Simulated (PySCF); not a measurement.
What settings do to a single point of Dy(CN)2

The sound run of Dy(CN)2 (singlet in the valence; each metal's 4f electrons, 10 of them, lie in its core potential, out of spins and levels) uses PySCF 2.14.0, RKS B3LYP, Dy lcecp-0-SVP with ECP56, C def2-SVP, N def2-SVP; non-relativistic Hamiltonian with scalar-relativistic core potentials where named; density fitting; no spin-orbit coupling, grid (50, 194), threshold 1e-8 Eh and 55 cycles, at the relaxed geometry:

```xyz
5

Dy   -0.6353   -0.1627    0.0000
C     0.2139    0.0548    2.3445
N     0.4170    0.1068    3.4945
C     0.2139    0.0548   -2.3445
N     0.4170    0.1068   -3.4945
```

There Dy1 has a Mulliken charge of 0.95 e and the dipole about the centre of mass is 6.42 D. Each run below changes one thing and starts from free metal ions and neutral atoms unless it says otherwise; with 55 cycles, smearing, a level shift and second-order steps follow where DIIS fails, and their cycles count. Energy shifts count from the sound run. On f atoms grids over 110 angular points are at least (60, 302).

```csv
change,outcome,cycles,energy shift (eV),largest force component (eV/Å),charge on Dy1 (e),dipole about the centre of mass (D)
cycle limit 3,not converged,3,–,–,–,–
threshold 1e-06,converged,10,0.0000,0.02,0.95,6.42
all coordinates × 1.05,converged,12,0.47,5.63,1.01,6.80
"grid (40, 110)",converged,11,0.0033,0.02,0.95,6.42
start from a density of up to 30 smeared cycles (not counted),converged,7,0.0000,0.02,0.95,6.42
```

Q: How does the run with this change end: spin (2S) set to 12, limit 91 cycles?

A: outcome converged, cycles 18, energy shift (eV) 36.11, largest force component (eV/Å) 30.94, charge on Dy1 (e) -0.36, dipole about the centre of mass (D) 4.20.

Unsound on purpose, so not properties of the compound: spin (2S) set to 12, limit 91 cycles.

Forces carry noise of the integration grid, about 0.01 to 0.03 eV/Å.

An lcecp potential fixes the number of 4f electrons, so in runs with it no electron can move into or out of that shell; real Dy(II) is rare or takes another configuration.

Time and hardware: 8 timed runs behind this (inputs of 5 atoms; 1 unconverged or failed) lasted 0.6 to 52 s of wall time each (median 2.8 s), on 2 threads of Arm Neoverse V1. The hosts were shared, so the times are rough.
